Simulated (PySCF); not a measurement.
Calculation: PySCF with TPSSh-D3(BJ)/def2-TZVP // CAM-B3LYP-D3(BJ)/def2-SVP. Gas-phase values, no solvent. One relaxed conformer stands for a flexible species; it need not be the lowest. Excitations are Tamm–Dancoff values on a coarser integration grid. The basis has no diffuse functions, so Rydberg states are missing or too high.

Reference species (SMILES): `C[N](C)[In]([N](C)C)[N](C)C` (neutral, multiplicity 1).

```json
{
  "HOMO": "-4.93 eV",
  "S1 oscillator strength": "0.002",
  "LUMO": "-1.01 eV",
  "S1 excitation (TDA)": "3.44 eV"
}
```

Changed species: `C[N](C)[InH][N](C)C` (C–N–In–N torsion -170°, N–In–N–C torsion 9°) (1 of 3 N(CH3)2 replaced by H; the reference has 0 of 3 N(CH3)2 replaced by H).

### Question
Predict the effect on the HOMO, S1 oscillator strength, LUMO and S1 excitation (TDA).

### Answer
the HOMO stays essentially unchanged; the S1 oscillator strength hardly moves; the LUMO increases by 0.10 eV, to -0.91 eV; the S1 excitation (TDA) increases by 0.41 eV, to 3.85 eV.
